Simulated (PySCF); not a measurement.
## PBE beside CCSD(T) along the sixth-period p block: bonds to Al

PBE and CCSD(T) in PySCF with def2-SVP on every atom (core potentials on Tl, Pb, Bi, At), for the lowest determinant that a PBE0 search found; no spin–orbit coupling.

```tsv
molecule	state (unpaired electrons)	PBE Re (Å)	PBE ωe (cm⁻¹)	PBE De (eV)	CCSD(T) Re (Å)	CCSD(T) ωe (cm⁻¹)	CCSD(T) De (eV)
AlTl	triplet (σ ↑, π ↑)	2.963	171	1.46	2.918	188	1.10
AlPb	quartet (σ ↑, π ↑↑)	2.742	237	2.26	2.735	246	1.85
AlBi	triplet (π ↑↑)	2.854	231	1.89	?	?	?
AlAt	singlet (closed shell)	2.664	285	3.75	2.648	295	3.43
```

**Question.** Estimate the CCSD(T) values of AlBi by adding the mean shift from PBE to CCSD(T) of the other rows, and compare with the calculation.

**Answer.** The mean shifts are -2.3 pm, +12 cm⁻¹ and -0.36 eV, which give 2.831 Å, 243 cm⁻¹ and 1.53 eV. CCSD(T)/def2-SVP gives Re = 2.848 Å, ωe = 231 cm⁻¹, De = 1.34 eV.

**Question.** What are the mean differences of PBE from CCSD(T) over the whole series?

**Answer.** Re +1.9 pm, ωe -9 cm⁻¹, De +0.41 eV.

In a basis of this size CCSD(T) is itself not converged; it tends to give bonds that are too long and too weak.

Correlated steps freeze 9 core orbitals. Correlated levels converge slowly with the basis: in double zeta they bind strong bonds too weakly, by up to about 1 eV, and carry superposition errors of some tenths. These are scalar-relativistic numbers at best; spin–orbit coupling would shift them, the dissociation energy most. Where the molecule has an RHF reference, its open-shell atoms are computed with UHF. States were picked by a PBE0 search and need not be the measured ground states.
